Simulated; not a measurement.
Reactions of C2HFSe (`FC#C[SeH]`).

Gas-phase electronic energies from the program, PBE0-D4/def2-TZVP geometries. CBS: MP2 limit from def2 TZ/QZ plus the TZ coupled-cluster correction, frozen cores. This one scheme is used for every species, atoms too. DFT in def2-TZVPP. B3LYP here is the variant with VWN-RPA as its local correlation; programs differ in this. Open shells (•) are unrestricted, without spin–orbit coupling. Spin–orbit coupling would lower the free atoms: a little for C, F; clearly for Se. Bonds to Ga, Ge, Se are less sure, by a few kJ/mol each and by 10 to 20 or more in all where they break to atoms, as the def2 sets lack core-valence functions. Scalar relativity is left out up to krypton. Each species was taken in one conformer, which may not be the lowest.

```csv
reaction,CCSD(T)/CBS(def2) (eV)
`FC#C[SeH]` + `O=C[CH2][GeH3]` → `O=C[SeH]` + `FC#C[CH2][GeH3]`,?
`FC#C[SeH]` + `O=[CH][Ga]([OH])[OH]` → `[OH][Ga]([OH])[SeH]` + `O=CC#CF`,-1.66
`FC#C[SeH]` + `B[SiH2]CS` → `SC[SiH2][SeH]` + `BC#CF`,-2.04
`FC#C[SeH]` + `C[O][Ge]([F])([F])[F]` → `C[O][Ge]([F])([F])[SeH]` + `FC#CF`,?
`FC#C[SeH]` + `F[SiH3]` → `F[SiH2][SeH]` + `C#CF`,-1.21
`FC#C[SeH]` + `[NH2][GaH][CH]=O` → `[NH2][GaH][SeH]` + `O=CC#CF`,-1.73
`FC#C[SeH]` + `[Cl][GaH][Cl]` → `[Cl][Ga]([Cl])[SeH]` + `C#CF`,-1.57
`FC#C[SeH]` → 2 C• + F• + H• + Se•,18.92
`FC#C[SeH]` + `C=CN=C` → `C=C/N=C\[SeH]` + `C#CF`,-0.23
`FC#C[SeH]` + NH₃ → `NC#C[SeH]` + H–F,?
```

Q: Fill in the missing values. (Estimate.)

A: the program gave: `FC#C[SeH]` + `O=C[CH2][GeH3]` → `O=C[SeH]` + `FC#C[CH2][GeH3]`: -0.24 eV; `FC#C[SeH]` + `C[O][Ge]([F])([F])[F]` → `C[O][Ge]([F])([F])[SeH]` + `FC#CF`: +1.18 eV; `FC#C[SeH]` + NH₃ → `NC#C[SeH]` + H–F: -0.97 eV.

Largest T1 diagnostic: 0.016, for `O=[CH][Ga]([OH])[OH]`.

Wall times of runs on species here (2 to 11 atoms): PBE0-D4/def2-TZVPP single point (25 runs), 0.15 to 24 s each on 2 to 4 threads, plus one NVIDIA H100 GPU for one of the runs; PBE0-D4/def2-TZVP vibrational analysis (20 runs), 1.2 s to 3.8 min each on 2 to 4 threads, plus one NVIDIA H100 GPU for 2 of the runs. They ran on various AMD EPYC, Arm Neoverse and Intel Xeon processors (where recorded). Some hosts and some GPUs were shared, so the times are rough. The program was a development build.
